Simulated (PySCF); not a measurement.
C₄H₁₂GaN, singlet, geometry from GFN2-xTB (such geometries of metal compounds can be far from the true shape); PySCF with DF-CAMB3LYP/6-311G**.

Here is a job for PySCF.
```python
from pyscf import gto, scf, dft

mol = gto.Mole()
mol.atom = '''
    Ga   -0.16060749    0.62706330    1.31511888
    H     0.72752957    0.11156359    2.48240650
    H    -0.96258964    1.95920370    1.36384145
    N    -0.32518521   -0.43504497   -0.15978378
    C    -1.04830698    0.04363099   -1.32761766
    C    -0.25942035    1.06137386   -2.15474832
    C     0.41009275   -1.67820690   -0.28225708
    C     1.66482739   -1.59542078   -1.15390000
    H    -1.34903162   -0.80400286   -1.95313725
    H    -1.96194297    0.54341019   -0.97141523
    H    -0.88520886    1.47337119   -2.94360323
    H     0.06321695    1.87352718   -1.49669200
    H     0.62205790    0.61346434   -2.60439676
    H     0.71762243   -1.95514573    0.73856410
    H    -0.24692752   -2.47155439   -0.66530656
    H     2.27540280   -0.75054515   -0.83331621
    H     2.24654563   -2.50914340   -1.05461784
    H     1.40529710   -1.46605888   -2.20138766
'''
mol.basis = '6-311g**'
mol.verbose = 4
mol.max_memory = 1800
mol.build()

mf = dft.RKS(mol)
mf.xc = 'camb3lyp'
mf = mf.density_fit(auxbasis='def2-universal-jkfit')
mf.kernel()
```

It wrote (shortened):

```
PySCF version 2.14.0

[INPUT] verbose = 4
[INPUT] num. atoms = 18
[INPUT] num. electrons = 74
[INPUT] charge = 0
[INPUT] spin (= nelec alpha-beta = 2S) = 0
[INPUT] symmetry False subgroup None
[INPUT] Mole.unit = angstrom
[INPUT] Symbol           X                Y                Z      unit          X                Y                Z       unit  Magmom
[INPUT]  1 Ga    -0.160607490000   0.627063300000   1.315118880000 AA   -0.303504169654   1.184977899766   2.485214504445 Bohr   0.0
[INPUT]  2 H      0.727529570000   0.111563590000   2.482406500000 AA    1.374831634823   0.210824630573   4.691068414840 Bohr   0.0
[INPUT]  3 H     -0.962589640000   1.959203700000   1.363841450000 AA   -1.819030789944   3.702358415235   2.577286817830 Bohr   0.0
[INPUT]  4 N     -0.325185210000  -0.435044970000  -0.159783780000 AA   -0.614510986659  -0.822115845170  -0.301947583348 Bohr   0.0
[INPUT]  5 C     -1.048306980000   0.043630990000  -1.327617660000 AA   -1.981013086670   0.082450621644  -2.508833775536 Bohr   0.0
[INPUT]  6 C     -0.259420350000   1.061373860000  -2.154748320000 AA   -0.490233412639   2.005705911172  -4.071884192167 Bohr   0.0
[INPUT]  7 C      0.410092750000  -1.678206900000  -0.282257080000 AA    0.774962983170  -3.171351421355  -0.533388577919 Bohr   0.0
[INPUT]  8 C      1.664827390000  -1.595420780000  -1.153900000000 AA    3.146067811774  -3.014908327640  -2.180554975136 Bohr   0.0
[INPUT]  9 H     -1.349031620000  -0.804002860000  -1.953137250000 AA   -2.549300295178  -1.519345208767  -3.690894486186 Bohr   0.0
[INPUT] 10 H     -1.961942970000   0.543410190000  -0.971415230000 AA   -3.707534885316   1.026896432398  -1.835708737931 Bohr   0.0
[INPUT] 11 H     -0.885208860000   1.473371190000  -2.943603230000 AA   -1.672802308438   2.784268028925  -5.562603924085 Bohr   0.0
[INPUT] 12 H      0.063216950000   1.873527180000  -1.496692000000 AA    0.119462721930   3.540453257129  -2.828337972828 Bohr   0.0
[INPUT] 13 H      0.622057900000   0.613464340000  -2.604396760000 AA    1.175519064622   1.159279589787  -4.921596596105 Bohr   0.0
[INPUT] 14 H      0.717622430000  -1.955145730000   0.738564100000 AA    1.356109853545  -3.694689963313   1.395683874436 Bohr   0.0
[INPUT] 15 H     -0.246927520000  -2.471554390000  -0.665306560000 AA   -0.466625385418  -4.670560899066  -1.257247187277 Bohr   0.0
[INPUT] 16 H      2.275402800000  -0.750545150000  -0.833316210000 AA    4.299888115068  -1.418324777621  -1.574739412061 Bohr   0.0
[INPUT] 17 H      2.246545630000  -2.509143400000  -1.054617840000 AA    4.245355967038  -4.741593833260  -1.992938883680 Bohr   0.0
[INPUT] 18 H      1.405297100000  -1.466058880000  -2.201387660000 AA    2.655626642646  -2.770449765687  -4.160019771397 Bohr   0.0

nuclear repulsion = 447.110555490085
number of shells = 106
number of NR pGTOs = 335
number of NR cGTOs = 206
basis = 6-311g**
ecp = {}

******** <class 'pyscf.df.df_jk.DFRKS'> ********
method = DFRKS
initial guess = minao
damping factor = 0
level_shift factor = 0
DIIS = <class 'pyscf.scf.diis.CDIIS'>
diis_start_cycle = 1
diis_space = 8
diis_damp = 0
SCF conv_tol = 1e-09
SCF conv_tol_grad = None
SCF max_cycles = 50
direct_scf = False
XC library pyscf.dft.libxc version 7.1.2
    S. Lehtola, C. Steigemann, M. J. T. Oliveira, and M. A. L. Marques,  SoftwareX 7, 1–5 (2018)
XC functionals = camb3lyp
    T. Yanai, D. P. Tew, and N. C. Handy,  Chem. Phys. Lett. 393, 51 (2004)
radial grids:
    Treutler-Ahlrichs [JCP 102, 346 (1995); DOI:10.1063/1.469408] (M4) radial grids

becke partition: Becke, JCP 88, 2547 (1988); DOI:10.1063/1.454033
pruning grids: <function nwchem_prune>
grids dens level: 3
symmetrized grids: False
atomic radii adjust function: <function treutler_atomic_radii_adjust>
small_rho_cutoff = 0
Set gradient conv threshold to 3.16228e-05
Initial guess from minao.
tot grids = 208976
******** <class 'pyscf.df.df.DF'> ********
auxbasis = def2-universal-jkfit
Create RSH-DF object <pyscf.df.df.DF object> for omega=0.33
******** <class 'pyscf.df.df.DF'> ********
auxbasis = auxmol.basis = def2-universal-jkfit
init E= -2138.10030707852
  HOMO = -0.257974298218948  LUMO = -0.0396517064248714  gap/eV = 5.94086
cycle= 1 E= -2139.15713269219  delta_E= -1.06  |g|= 1.57  |ddm|= 3.11
  HOMO = -0.206708925647848  LUMO = -0.00663459306455438  gap/eV = 5.44430
cycle= 2 E= -2139.08691869139  delta_E= 0.0702  |g|= 1.38  |ddm|= 0.951
  HOMO = -0.30540476455554  LUMO = -0.00417163106463403  gap/eV = 8.19697
cycle= 3 E= -2139.24350339615  delta_E= -0.157  |g|= 0.408  |ddm|= 0.709
  HOMO = -0.269280749708272  LUMO = -0.00135520810549294  gap/eV = 7.29063
cycle= 4 E= -2139.2606739728  delta_E= -0.0172  |g|= 0.0787  |ddm|= 0.204
  HOMO = -0.279276298506343  LUMO = -0.00319903933888577  gap/eV = 7.51244
cycle= 5 E= -2139.26185591745  delta_E= -0.00118  |g|= 0.0142  |ddm|= 0.0541
  HOMO = -0.277099252196709  LUMO = -0.00265981282779171  gap/eV = 7.46788
cycle= 6 E= -2139.26189012397  delta_E= -3.42e-05  |g|= 0.00536  |ddm|= 0.0125
  HOMO = -0.277725509549255  LUMO = -0.00268284761987925  gap/eV = 7.48429
cycle= 7 E= -2139.26189643316  delta_E= -6.31e-06  |g|= 0.000546  |ddm|= 0.00396
  HOMO = -0.277740755211041  LUMO = -0.00265911717374456  gap/eV = 7.48535
cycle= 8 E= -2139.26189652057  delta_E= -8.74e-08  |g|= 0.00015  |ddm|= 0.000878
  HOMO = -0.277748280347351  LUMO = -0.002656294498395  gap/eV = 7.48563
cycle= 9 E= -2139.2618965275  delta_E= -6.92e-09  |g|= 4.08e-05  |ddm|= 0.000307
  HOMO = -0.277742956721658  LUMO = -0.0026568323453714  gap/eV = 7.48547
cycle= 10 E= -2139.26189652796  delta_E= -4.64e-10  |g|= 1.35e-05  |ddm|= 5.12e-05
  HOMO = -0.277744761158262  LUMO = -0.00265695821935941  gap/eV = 7.48552
Extra cycle  E= -2139.26189652799  delta_E= -2.82e-11  |g|= 1.2e-05  |ddm|= 2.56e-05
converged SCF energy = -2139.26189652799
```
